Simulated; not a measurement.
The numbers below are computed, except where a source is named.
Fractional charge and spin in the 6s shell of mendelevium: the spin-up occupation runs from 0 to 1 and the spin-down occupation from 0 to 1; the fullest corner is Md2+, [Xe] 4f14 5d10 5f(up 6.5, down 6.5) 6p6 6s(up 1, down 1). Level of theory: scalar-relativistic Kohn-Sham, r2SCAN, spin-polarised, spherical densities, finite nucleus; meta-GGA in the generalised Kohn-Sham scheme; Fermi nuclear charge, rms radius of each element as measured or else 0.836 A^(1/3) + 0.57 fm (a radial shooting solver on a logarithmic mesh with Libxc functionals). Energy (eV) above the fullest corner. The planes named below are the two flat planes that join the four corners, with an edge along up + down = one added electron.

down \ up,0,0.25,0.5,0.75,1
0,185.187,158.694,133.121,108.463,84.713
0.25,158.694,133.223,108.661,85.003,62.239
0.5,133.121,108.661,85.099,62.427,40.635
0.75,108.463,85.003,62.427,40.727,19.893
1,84.713,62.239,40.635,19.893,0.000

Corners above the fullest one (they belong to Md3+ and the next ion): (up 1, down 0) 84.713 eV, (up 0, down 1) 84.713 eV, (up 0, down 0) 185.19 eV. With half an added electron in each spin the energy lies 0.386 eV from the planes, and with half an added electron in spin up alone -1.829 eV. The planes are only a guide here: the flat-plane condition holds for ground states with one frontier orbital, while this shell lies below other occupied shells, so the corners above the fullest one are inner-hole states and not the ground states of those ions.

Run times: 15 timed runs behind this took 0.42 to 0.43 s of wall time each (median 0.42 s), on one thread (processor not recorded).
